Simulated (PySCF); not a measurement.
## How methods differ on the ionisation energy of Hs⁹⁷⁺

Hs⁹⁷⁺ [Ne] 3s1 (2S) → Hs⁹⁸⁺ [Ne] (1S), as a difference of total energies. Computed with PySCF 2.14 in an uncontracted even-tempered set (16 s from 42 bohr⁻², ratio 2.5; 13 p from 55 bohr⁻², ratio 2.5; 4 d from 200 bohr⁻², ratio 2.7; 4 f from 290 bohr⁻², ratio 2.7), with scalar relativity by spin-free X2C-1e. Correlated levels: outer shells: 1s2 frozen; virtual orbitals above 40 to 60 times the deepest correlated orbital energy dropped. The calculations carry no spin-orbit coupling.

| method | ionisation energy (eV) |
| --- | --- |
| UHF | 18469.1 |
| MP2 (outer shells) | 18470.1 |
| SCS-MP2 (outer shells) | 18469.9 |
| CCSD (outer shells) | 18470.1 |
| CCSD(T) (outer shells) | 18470.1 |

Breit and QED terms and the two-electron picture change are absent.

For comparison: 18400 ± 400 eV (theoretical estimate listed by NIST; NIST Atomic Spectra Database, ionization energies).
